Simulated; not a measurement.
Program: an electronic-structure code. Geometries: PBE0-D4/def2-TZVP. ΔE: electronic, gas phase. CCSD(T)/CBS is the MP2 limit (def2-TZVPP, def2-QZVPP) plus CCSD(T) − MP2 in def2-TZVPP, frozen cores. Functionals use def2-TZVPP. One conformer a species, not always the lowest.

Consider the substitution at a C–C bond: `N#CC(N)(F)[SiH3]` + `C[SiH](N)N` → `C[SiH](N)NC#N` + `NC(F)[SiH3]`.

```csv
level,ΔE (kJ/mol)
ωB97M-V,-1.2
SCS-MP2/def2-QZVPP,4.5
```

(1) What does CCSD(T)/CBS give? (Estimate.)

Largest T1 diagnostic among the species: 0.013.

## Answers

(1) Computed: +3.6 kJ/mol. The listed levels differ from it by -4.8, 0.9 kJ/mol.

In def2-TZVPP, CCSD(T) changes the Hartree–Fock value by +13.4 kJ/mol (the triples alone add +1.6 kJ/mol) and MP2 changes it by +15.1 kJ/mol.

CCSD(T)/CBS has its own doubt, a few kJ/mol and more with outer-core shells, so smaller differences from it don't rank the levels.

Wall times of runs on species here: CCSD(T)/def2-TZVPP single point (4 runs), 1.7 to 8 min each. They ran on 2 to 4 threads of various Arm Neoverse and Intel Xeon processors. Shared hosts; development build.
